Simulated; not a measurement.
**Molecular dynamics of BBrF2H2**

Input:

```yaml
crystal:
  periodic: [false, false, false]
  atoms:
    - { symbol: B, position_ang: [0.011705, -0.193066, 0.114435] }
    - { symbol: H, position_ang: [0.006048, 0.206099, 1.382298] }
    - { symbol: F, position_ang: [1.171431, 0.123324, -0.478388] }
    - { symbol: F, position_ang: [-1.170109, 0.054804, -0.46727] }
    - { symbol: Br, position_ang: [0.07944, -2.415572, 0.682042] }
    - { symbol: H, position_ang: [0.037485, -0.86089, 1.426084] }
basis:
  gaussian: { orbitals: def2-SVPD }
hamiltonian:
  xc: pbe
md:
  timestep: 0.5
  n_steps: 200
  ensemble: nve
  temperature: 100.0
  initial_velocities: maxwell_boltzmann
  seed: 7844
```

Command:

```bash
$ dft run input.yaml --threads 4 --pin off --max-ram 5120MiB --backend cpu --events-out ev --progress --plain --runs-dir out
```

It starts at the highest image of a converged band, a first-order saddle point between two minima.

Output, in part (one step line in 3, the closing report, with atoms numbered from 0):

```
md step     0: t =     0.00 fs  T =   100.0 K  F+E_penalty+E_count = -76161.58522748 eV  E_kin = 0.051704 eV  conserved = -76161.53352348 eV  (27 SCF iters)
md step     3: t =     1.50 fs  T =    86.6 K  F+E_penalty+E_count = -76161.57824544 eV  E_kin = 0.044771 eV  conserved = -76161.53347398 eV  (31 SCF iters)
md step     6: t =     3.00 fs  T =    58.2 K  F+E_penalty+E_count = -76161.56349968 eV  E_kin = 0.030113 eV  conserved = -76161.53338672 eV  (31 SCF iters)
md step     9: t =     4.50 fs  T =    37.1 K  F+E_penalty+E_count = -76161.55254086 eV  E_kin = 0.019196 eV  conserved = -76161.53334459 eV  (30 SCF iters)
md step    12: t =     6.00 fs  T =    34.3 K  F+E_penalty+E_count = -76161.55109104 eV  E_kin = 0.017714 eV  conserved = -76161.53337723 eV  (31 SCF iters)
md step    15: t =     7.50 fs  T =    41.6 K  F+E_penalty+E_count = -76161.55495354 eV  E_kin = 0.021512 eV  conserved = -76161.53344154 eV  (31 SCF iters)
md step    18: t =     9.00 fs  T =    43.9 K  F+E_penalty+E_count = -76161.55613490 eV  E_kin = 0.022685 eV  conserved = -76161.53345008 eV  (31 SCF iters)
md step    21: t =    10.50 fs  T =    40.0 K  F+E_penalty+E_count = -76161.55403511 eV  E_kin = 0.020656 eV  conserved = -76161.53337863 eV  (30 SCF iters)
md step    24: t =    12.00 fs  T =    47.1 K  F+E_penalty+E_count = -76161.55770677 eV  E_kin = 0.024372 eV  conserved = -76161.53333514 eV  (31 SCF iters)
md step    27: t =    13.50 fs  T =    75.3 K  F+E_penalty+E_count = -76161.57231191 eV  E_kin = 0.038909 eV  conserved = -76161.53340269 eV  (31 SCF iters)
md step    30: t =    15.00 fs  T =   107.9 K  F+E_penalty+E_count = -76161.58930169 eV  E_kin = 0.055813 eV  conserved = -76161.53348852 eV  (31 SCF iters)
md step    33: t =    16.50 fs  T =   124.0 K  F+E_penalty+E_count = -76161.59758860 eV  E_kin = 0.064110 eV  conserved = -76161.53347839 eV  (30 SCF iters)
md step    36: t =    18.00 fs  T =   125.2 K  F+E_penalty+E_count = -76161.59809775 eV  E_kin = 0.064708 eV  conserved = -76161.53338995 eV  (28 SCF iters)
md step    39: t =    19.50 fs  T =   133.4 K  F+E_penalty+E_count = -76161.60228272 eV  E_kin = 0.068967 eV  conserved = -76161.53331568 eV  (30 SCF iters)
md step    42: t =    21.00 fs  T =   167.8 K  F+E_penalty+E_count = -76161.62010404 eV  E_kin = 0.086775 eV  conserved = -76161.53332937 eV  (29 SCF iters)
md step    45: t =    22.50 fs  T =   225.4 K  F+E_penalty+E_count = -76161.65000529 eV  E_kin = 0.116566 eV  conserved = -76161.53343932 eV  (30 SCF iters)
md step    48: t =    24.00 fs  T =   281.3 K  F+E_penalty+E_count = -76161.67896583 eV  E_kin = 0.145434 eV  conserved = -76161.53353208 eV  (29 SCF iters)
md step    51: t =    25.50 fs  T =   320.2 K  F+E_penalty+E_count = -76161.69899405 eV  E_kin = 0.165576 eV  conserved = -76161.53341833 eV  (29 SCF iters)
md step    54: t =    27.00 fs  T =   376.6 K  F+E_penalty+E_count = -76161.72795479 eV  E_kin = 0.194729 eV  conserved = -76161.53322561 eV  (29 SCF iters)
md step    57: t =    28.50 fs  T =   495.4 K  F+E_penalty+E_count = -76161.78946649 eV  E_kin = 0.256116 eV  conserved = -76161.53335027 eV  (29 SCF iters)
md step    60: t =    30.00 fs  T =   647.3 K  F+E_penalty+E_count = -76161.86827595 eV  E_kin = 0.334662 eV  conserved = -76161.53361416 eV  (29 SCF iters)
md step    63: t =    31.50 fs  T =   768.6 K  F+E_penalty+E_count = -76161.93102553 eV  E_kin = 0.397388 eV  conserved = -76161.53363720 eV  (29 SCF iters)
md step    66: t =    33.00 fs  T =   851.1 K  F+E_penalty+E_count = -76161.97351491 eV  E_kin = 0.440047 eV  conserved = -76161.53346764 eV  (29 SCF iters)
md step    69: t =    34.50 fs  T =   936.6 K  F+E_penalty+E_count = -76162.01761536 eV  E_kin = 0.484249 eV  conserved = -76161.53336609 eV  (29 SCF iters)
md step    72: t =    36.00 fs  T =  1050.7 K  F+E_penalty+E_count = -76162.07675267 eV  E_kin = 0.543241 eV  conserved = -76161.53351201 eV  (27 SCF iters)
md step    75: t =    37.50 fs  T =  1159.3 K  F+E_penalty+E_count = -76162.13312124 eV  E_kin = 0.599381 eV  conserved = -76161.53373993 eV  (26 SCF iters)
md step    78: t =    39.00 fs  T =  1214.3 K  F+E_penalty+E_count = -76162.16145423 eV  E_kin = 0.627850 eV  conserved = -76161.53360394 eV  (29 SCF iters)
md step    81: t =    40.50 fs  T =  1248.7 K  F+E_penalty+E_count = -76162.17892743 eV  E_kin = 0.645605 eV  conserved = -76161.53332216 eV  (27 SCF iters)
md step    84: t =    42.00 fs  T =  1318.4 K  F+E_penalty+E_count = -76162.21518683 eV  E_kin = 0.681657 eV  conserved = -76161.53352965 eV  (27 SCF iters)
md step    87: t =    43.50 fs  T =  1376.7 K  F+E_penalty+E_count = -76162.24558854 eV  E_kin = 0.711823 eV  conserved = -76161.53376587 eV  (29 SCF iters)
md step    90: t =    45.00 fs  T =  1369.0 K  F+E_penalty+E_count = -76162.24143433 eV  E_kin = 0.707819 eV  conserved = -76161.53361534 eV  (28 SCF iters)
md step    93: t =    46.50 fs  T =  1332.6 K  F+E_penalty+E_count = -76162.22237842 eV  E_kin = 0.689011 eV  conserved = -76161.53336776 eV  (28 SCF iters)
md step    96: t =    48.00 fs  T =  1333.5 K  F+E_penalty+E_count = -76162.22284358 eV  E_kin = 0.689492 eV  conserved = -76161.53335152 eV  (29 SCF iters)
md step    99: t =    49.50 fs  T =  1379.0 K  F+E_penalty+E_count = -76162.24655531 eV  E_kin = 0.712975 eV  conserved = -76161.53358048 eV  (29 SCF iters)
md step   102: t =    51.00 fs  T =  1414.5 K  F+E_penalty+E_count = -76162.26502540 eV  E_kin = 0.731345 eV  conserved = -76161.53368088 eV  (29 SCF iters)
md step   105: t =    52.50 fs  T =  1415.2 K  F+E_penalty+E_count = -76162.26515430 eV  E_kin = 0.731734 eV  conserved = -76161.53342004 eV  (29 SCF iters)
md step   108: t =    54.00 fs  T =  1430.0 K  F+E_penalty+E_count = -76162.27272526 eV  E_kin = 0.739360 eV  conserved = -76161.53336532 eV  (29 SCF iters)
md step   111: t =    55.50 fs  T =  1464.5 K  F+E_penalty+E_count = -76162.29082679 eV  E_kin = 0.757194 eV  conserved = -76161.53363323 eV  (28 SCF iters)
md step   114: t =    57.00 fs  T =  1459.5 K  F+E_penalty+E_count = -76162.28827464 eV  E_kin = 0.754613 eV  conserved = -76161.53366213 eV  (28 SCF iters)
md step   117: t =    58.50 fs  T =  1410.1 K  F+E_penalty+E_count = -76162.26255451 eV  E_kin = 0.729095 eV  conserved = -76161.53345927 eV  (27 SCF iters)
md step   120: t =    60.00 fs  T =  1371.8 K  F+E_penalty+E_count = -76162.24262085 eV  E_kin = 0.709280 eV  conserved = -76161.53334066 eV  (28 SCF iters)
md step   123: t =    61.50 fs  T =  1379.0 K  F+E_penalty+E_count = -76162.24645931 eV  E_kin = 0.712977 eV  conserved = -76161.53348274 eV  (28 SCF iters)
md step   126: t =    63.00 fs  T =  1399.5 K  F+E_penalty+E_count = -76162.25729339 eV  E_kin = 0.723601 eV  conserved = -76161.53369256 eV  (29 SCF iters)
md step   129: t =    64.50 fs  T =  1387.6 K  F+E_penalty+E_count = -76162.25099236 eV  E_kin = 0.717458 eV  conserved = -76161.53353410 eV  (28 SCF iters)
md step   132: t =    66.00 fs  T =  1377.6 K  F+E_penalty+E_count = -76162.24555136 eV  E_kin = 0.712270 eV  conserved = -76161.53328156 eV  (27 SCF iters)
md step   135: t =    67.50 fs  T =  1416.4 K  F+E_penalty+E_count = -76162.26584106 eV  E_kin = 0.732340 eV  conserved = -76161.53350060 eV  (27 SCF iters)
md step   138: t =    69.00 fs  T =  1452.8 K  F+E_penalty+E_count = -76162.28482069 eV  E_kin = 0.751161 eV  conserved = -76161.53365939 eV  (27 SCF iters)
md step   141: t =    70.50 fs  T =  1443.8 K  F+E_penalty+E_count = -76162.28004260 eV  E_kin = 0.746517 eV  conserved = -76161.53352562 eV  (27 SCF iters)
md step   144: t =    72.00 fs  T =  1420.0 K  F+E_penalty+E_count = -76162.26760786 eV  E_kin = 0.734212 eV  conserved = -76161.53339616 eV  (28 SCF iters)
md step   147: t =    73.50 fs  T =  1418.8 K  F+E_penalty+E_count = -76162.26704914 eV  E_kin = 0.733596 eV  conserved = -76161.53345354 eV  (27 SCF iters)
md step   150: t =    75.00 fs  T =  1430.8 K  F+E_penalty+E_count = -76162.27343714 eV  E_kin = 0.739789 eV  conserved = -76161.53364845 eV  (27 SCF iters)
md step   153: t =    76.50 fs  T =  1415.1 K  F+E_penalty+E_count = -76162.26528350 eV  E_kin = 0.731652 eV  conserved = -76161.53363183 eV  (28 SCF iters)
md step   156: t =    78.00 fs  T =  1380.6 K  F+E_penalty+E_count = -76162.24718768 eV  E_kin = 0.713843 eV  conserved = -76161.53334419 eV  (28 SCF iters)
md step   159: t =    79.50 fs  T =  1386.4 K  F+E_penalty+E_count = -76162.25024995 eV  E_kin = 0.716841 eV  conserved = -76161.53340846 eV  (28 SCF iters)
md step   162: t =    81.00 fs  T =  1414.7 K  F+E_penalty+E_count = -76162.26506938 eV  E_kin = 0.731433 eV  conserved = -76161.53363645 eV  (29 SCF iters)
md step   165: t =    82.50 fs  T =  1409.4 K  F+E_penalty+E_count = -76162.26226321 eV  E_kin = 0.728719 eV  conserved = -76161.53354442 eV  (28 SCF iters)
md step   168: t =    84.00 fs  T =  1385.9 K  F+E_penalty+E_count = -76162.24992884 eV  E_kin = 0.716544 eV  conserved = -76161.53338499 eV  (27 SCF iters)
md step   171: t =    85.50 fs  T =  1386.5 K  F+E_penalty+E_count = -76162.25026220 eV  E_kin = 0.716891 eV  conserved = -76161.53337106 eV  (26 SCF iters)
md step   174: t =    87.00 fs  T =  1419.7 K  F+E_penalty+E_count = -76162.26758652 eV  E_kin = 0.734067 eV  conserved = -76161.53351982 eV  (28 SCF iters)
md step   177: t =    88.50 fs  T =  1451.6 K  F+E_penalty+E_count = -76162.28417717 eV  E_kin = 0.750531 eV  conserved = -76161.53364569 eV  (28 SCF iters)
md step   180: t =    90.00 fs  T =  1455.0 K  F+E_penalty+E_count = -76162.28574705 eV  E_kin = 0.752271 eV  conserved = -76161.53347615 eV  (29 SCF iters)
md step   183: t =    91.50 fs  T =  1463.4 K  F+E_penalty+E_count = -76162.29001821 eV  E_kin = 0.756660 eV  conserved = -76161.53335783 eV  (28 SCF iters)
md step   186: t =    93.00 fs  T =  1494.6 K  F+E_penalty+E_count = -76162.30637412 eV  E_kin = 0.772774 eV  conserved = -76161.53360021 eV  (28 SCF iters)
md step   189: t =    94.50 fs  T =  1495.4 K  F+E_penalty+E_count = -76162.30679296 eV  E_kin = 0.773169 eV  conserved = -76161.53362438 eV  (28 SCF iters)
md step   192: t =    96.00 fs  T =  1457.6 K  F+E_penalty+E_count = -76162.28706871 eV  E_kin = 0.753652 eV  conserved = -76161.53341641 eV  (27 SCF iters)
md step   195: t =    97.50 fs  T =  1432.0 K  F+E_penalty+E_count = -76162.27371807 eV  E_kin = 0.740378 eV  conserved = -76161.53334015 eV  (28 SCF iters)
md step   198: t =    99.00 fs  T =  1444.1 K  F+E_penalty+E_count = -76162.28010870 eV  E_kin = 0.746653 eV  conserved = -76161.53345561 eV  (28 SCF iters)
md step   200: t =   100.00 fs  T =  1462.4 K  F+E_penalty+E_count = -76162.28973069 eV  E_kin = 0.756139 eV  conserved = -76161.53359201 eV  (27 SCF iters)
Total energy: -76162.28978723 eV, -2798.9125250267 hartree
Atom 0 at    -0.018977     0.991379    -0.371587 Å, force     0.057524     1.333380    -0.366695 eV/Å
Atom 1 at    -0.054383     2.215641    -0.217192 Å, force     0.125509    -0.591147     0.145960 eV/Å
Atom 2 at     1.145411     0.372865    -0.534994 Å, force    -0.157972    -0.216612     0.103005 eV/Å
Atom 3 at    -1.170225     0.355782    -0.518998 Å, force    -0.023568    -0.440919     0.064956 eV/Å
Atom 4 at     0.087954    -2.698813     0.816867 Å, force     0.076623    -0.511599    -0.565987 eV/Å
Atom 5 at     0.244618    -3.496172    -0.407959 Å, force    -0.078116     0.426897     0.618760 eV/Å
Dipole moment:     0.016723     0.028540    -0.105504 e Å
```

All steps were run. The conserved energy stayed within 0.05 meV per atom of its start (net change -0.012 meV per atom), so the integration is sound. The kinetic energy rose, since the run started high on the potential surface and went downhill. It ends in pieces (BF2H + BrH), so much of that is their flight and rotation, not heat. A run of 0.1 ps of so small a system gives no equilibrium averages. The orbitals stay closed-shell, which can raise the energy where a bond breaks towards radicals; this wasn't checked here.

Between its relaxed ends the band would form B1–Br5, H2–H6 and break B1–H2, Br5–H6. These pairs go: B1–Br5 2.29 → 3.88 Å, H2–H6 1.07 → 5.72 Å, B1–H2 1.33 → 1.23 Å, Br5–H6 1.72 → 1.47 Å. In the last frame they stand as before the step (other bonds may differ from the relaxed reactants and products). It ends as BF2H + BrH. Pairs count as bonded within 1.25 times the sum of covalent radii (0.12 Å more for H–H).

Last frame:

```xyz
6
Properties=species:S:1:pos:R:3
B -0.019 0.991 -0.372
H -0.054 2.216 -0.217
F 1.145 0.373 -0.535
F -1.170 0.356 -0.519
Br 0.088 -2.699 0.817
H 0.245 -3.496 -0.408
```

The run took 2.6 min on 4 threads of AMD EPYC 7B13 (Zen 3), with other jobs on the host, peak memory 0.19 GiB.
